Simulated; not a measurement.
# Molecular dynamics of H$_{6}$O$_{3}$Sn

The input (input.yaml):

```yaml
crystal:
  periodic: [false, false, false]
  atoms:
    - { symbol: Sn, position_ang: [-0.724174, -0.723509, -0.57888] }
    - { symbol: O, position_ang: [1.518771, -0.514882, -0.357799] }
    - { symbol: H, position_ang: [-0.413138, -1.762684, -1.950392] }
    - { symbol: H, position_ang: [-1.403658, -1.715263, 0.67228] }
    - { symbol: H, position_ang: [-1.619046, 0.645761, -1.143701] }
    - { symbol: H, position_ang: [1.149813, 0.179048, 0.4814] }
    - { symbol: O, position_ang: [0.100659, 0.696099, 1.058892] }
    - { symbol: O, position_ang: [0.021014, 2.06972, 0.590093] }
    - { symbol: H, position_ang: [1.985632, -1.300785, -0.014414] }
    - { symbol: H, position_ang: [-0.615771, 2.426592, 1.24252] }
basis:
  gaussian: { orbitals: def2-SVP }
hamiltonian:
  xc: pbe
  dispersion: d4
md:
  timestep: 0.5
  n_steps: 200
  ensemble: nve
  temperature: 100.0
  initial_velocities: maxwell_boltzmann
  seed: 3761
```

Command:

```bash
$ dft run input.yaml --threads 2 --pin off --max-ram 3072MiB --backend cpu --events-out ev --progress --plain --runs-dir out
```

It starts at the highest image of a converged band. Of that band: The profile has 2 maxima (images 3, 6) with wells between them (image 5): this band takes more than one step, which may be the mechanism or a detour left from its start path. A structure lower than the last end lies on the path between it and the top, so the climb from that side starts below the end, which may itself be a saddle point or a shallow side well. A vibrational analysis at the climbing image gives one clearly imaginary mode, 400i cm⁻¹: a first-order saddle point.

Output, in part (step lines, the closing report, with atoms numbered from 0):

```
md step     0: t =     0.00 fs  T =   100.0 K  F+E_penalty+E_count = -12055.39084055 eV  E_kin = 0.103408 eV  conserved = -12055.28743255 eV  (27 SCF iters)
md step     1: t =     0.50 fs  T =    97.7 K  F+E_penalty+E_count = -12055.38839430 eV  E_kin = 0.101023 eV  conserved = -12055.28737145 eV  (30 SCF iters)
md step     2: t =     1.00 fs  T =    91.5 K  F+E_penalty+E_count = -12055.38188802 eV  E_kin = 0.094647 eV  conserved = -12055.28724144 eV  (29 SCF iters)
md step     3: t =     1.50 fs  T =    83.4 K  F+E_penalty+E_count = -12055.37331924 eV  E_kin = 0.086223 eV  conserved = -12055.28709665 eV  (30 SCF iters)
md step     4: t =     2.00 fs  T =    75.4 K  F+E_penalty+E_count = -12055.36494095 eV  E_kin = 0.077953 eV  conserved = -12055.28698761 eV  (30 SCF iters)
md step     5: t =     2.50 fs  T =    69.2 K  F+E_penalty+E_count = -12055.35846543 eV  E_kin = 0.071520 eV  conserved = -12055.28694538 eV  (30 SCF iters)
md step     6: t =     3.00 fs  T =    65.4 K  F+E_penalty+E_count = -12055.35456220 eV  E_kin = 0.067586 eV  conserved = -12055.28697655 eV  (30 SCF iters)
md step     7: t =     3.50 fs  T =    63.5 K  F+E_penalty+E_count = -12055.35274911 eV  E_kin = 0.065686 eV  conserved = -12055.28706350 eV  (30 SCF iters)
[... lines left out ...]
Total energy: -12055.56060552 eV, -443.0336807002 hartree
Atom 0 at    -0.728645    -0.841223    -0.676192 Å, force     0.485987     0.343431    -0.084330 eV/Å
Atom 1 at     1.298045    -0.543919    -0.380585 Å, force    -0.737754     0.208628     0.248108 eV/Å
Atom 2 at    -0.749036    -2.080575    -1.926825 Å, force    -0.080810     0.194564     0.214077 eV/Å
Atom 3 at    -1.333614    -1.367941     0.839679 Å, force    -0.123614    -0.136144     0.004174 eV/Å
Atom 4 at    -1.383598     0.683364    -1.206629 Å, force     0.067416    -0.290293     0.041956 eV/Å
Atom 5 at     1.020783     0.719313     1.227863 Å, force    -0.133077     0.281870    -0.387145 eV/Å
Atom 6 at     0.256918     1.215469     1.629291 Å, force    -0.022441    -0.460910     0.101293 eV/Å
Atom 7 at     0.082562     2.366746     0.760266 Å, force     0.220384    -0.153099     0.002023 eV/Å
Atom 8 at     1.738852    -1.179637    -0.964223 Å, force     0.318527    -0.148284    -0.108305 eV/Å
Atom 9 at     0.363329     3.064071     1.385304 Å, force     0.005383     0.160238    -0.031850 eV/Å
Dipole moment:     0.081871    -0.095562    -0.120268 e Å
```

The steps, from the saved trajectory:

```csv
time (fs),T (K),potential energy less start (eV),conserved less start (meV/atom)
0.0,100,0.000,0.00
3.0,65,0.036,0.05
6.0,45,0.058,0.04
9.0,58,0.043,0.01
12.0,47,0.056,0.05
15.0,54,0.048,0.03
18.0,71,0.030,0.01
21.0,76,0.026,0.05
24.0,118,-0.018,0.03
27.0,154,-0.055,0.01
30.0,149,-0.050,0.05
33.0,181,-0.084,0.03
36.0,235,-0.139,0.01
39.0,256,-0.161,0.04
42.0,281,-0.187,0.02
45.0,311,-0.218,0.01
48.0,304,-0.210,0.04
51.0,299,-0.206,0.02
54.0,281,-0.187,0.02
57.0,252,-0.157,0.05
60.0,261,-0.166,0.02
63.0,282,-0.188,0.02
66.0,286,-0.192,0.04
69.0,289,-0.196,0.02
72.0,275,-0.181,0.02
75.0,247,-0.152,0.05
78.0,243,-0.147,0.02
81.0,232,-0.136,0.02
84.0,213,-0.116,0.05
87.0,224,-0.128,0.02
90.0,240,-0.144,0.02
93.0,240,-0.144,0.04
96.0,249,-0.154,0.01
99.0,251,-0.156,0.03
```

All steps were run. The conserved energy stayed within 0.059 meV per atom of its start (net change 0.013 meV per atom), so the integration is sound. The system heated up, since it started high on the potential surface and ran downhill. A run of 0.1 ps of so small a system gives no equilibrium averages. The orbitals stay closed-shell, which can raise the energy where a bond breaks towards radicals; this wasn't checked here.

The step under study would form Sn1–O7, O2–H6 and break Sn1–O2, H6–O7. These pairs go: Sn1–O7 2.32 → 3.24 Å, O2–H6 1.15 → 2.06 Å, Sn1–O2 2.26 → 2.07 Å, H6–O7 1.30 → 1.00 Å. In the last frame they stand as before the step (other bonds may differ from the relaxed reactants and products). It ends as H2O2 + H4OSn. Pairs count as bonded within 1.25 times the sum of covalent radii (0.12 Å more for H–H).

Last frame:

```xyz
10
Properties=species:S:1:pos:R:3
Sn -0.729 -0.841 -0.676
O 1.298 -0.544 -0.381
H -0.749 -2.081 -1.927
H -1.334 -1.368 0.840
H -1.384 0.683 -1.207
H 1.021 0.719 1.228
O 0.257 1.216 1.629
O 0.083 2.367 0.760
H 1.739 -1.180 -0.964
H 0.363 3.064 1.385
```

Time of the run: 5.5 min on 2 threads of Arm Neoverse V1 (shared host), peak memory 0.13 GiB.
